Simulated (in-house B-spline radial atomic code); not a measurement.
Radial electron density of the nobelium ion No⁴⁺, [Rn] 5f12. Computed with a radial B-spline atomic code at the basis-set limit: scalar-relativistic (X2C) r2SCAN, spin-polarised, spherical fractional occupations, Fermi nucleus of rms radius 5.89892 fm.

One-electron X2C: radii and densities carry no picture-change correction, so inner-shell <1/r> comes out high (for 1s by about 2 % at Z = 33, 5 % at 54, 10 % at 75, 30 % at 118) and <r> low.

Columns: r (bohr), 4πr²n(r) (electrons per bohr), bar.

```
0.000196     12.5 ###
0.000243    16.04 ###
0.000302    20.42 ####
0.000375    25.75 #####
0.000466    32.25 #######
0.000578    40.02 ########
0.000718    49.36 ##########
0.000891    60.31 #############
 0.00111    73.24 ################
 0.00137    87.25 ##################
 0.00171    103.4 ######################
 0.00212      120 #########################
 0.00263    136.4 #############################
 0.00326    151.2 ################################
 0.00405    162.7 ##################################
 0.00503    168.9 ####################################
 0.00624    168.2 ####################################
 0.00775    160.5 ##################################
 0.00962      148 ###############################
  0.0119    136.1 #############################
  0.0148    131.8 ############################
  0.0184      142 ##############################
  0.0229    166.9 ###################################
  0.0284    194.7 #########################################
  0.0352    207.8 ############################################
  0.0437    195.4 #########################################
  0.0543    170.1 ####################################
  0.0674      163 ###################################
  0.0837    185.8 #######################################
   0.104    203.2 ###########################################
   0.129    177.6 ######################################
    0.16    137.1 #############################
   0.199    136.4 #############################
   0.247    153.1 ################################
   0.306    127.4 ###########################
    0.38    77.11 ################
   0.472    55.77 ############
   0.586    55.38 ############
   0.727    46.37 ##########
   0.903    31.73 #######
    1.12    21.11 ####
    1.39    13.14 ###
    1.73     6.37 #
    2.15    2.128 
    2.66   0.4594 
    3.31  0.05383 
     4.1 0.003388 
     5.1 9.051e-05
```

On this grid the curve has 4 maxima, near 0.00503, 0.0352, 0.104, 0.247 bohr.

The 6p up radial function P(r) = rR(r), positive near the nucleus:

```tsv
r (bohr)	P
0.000302	0.001257
0.000466	0.002176
0.000718	0.003779
0.00111	0.006669
0.00171	0.01185
0.00263	0.02114
0.00405	0.03759
0.00624	0.06546
0.00962	0.1084
0.0148	0.1623
0.0229	0.2008
0.0352	0.1571
0.0543	-0.03175
0.0837	-0.2499
0.129	-0.1226
0.199	0.3165
0.306	0.1274
0.472	-0.5145
0.727	-0.00809
1.12	0.9148
1.73	0.7861
2.66	0.2292
4.1	0.01857
```

The calculation behind this needed 0.57 s (wall time) on one thread (processor not recorded).
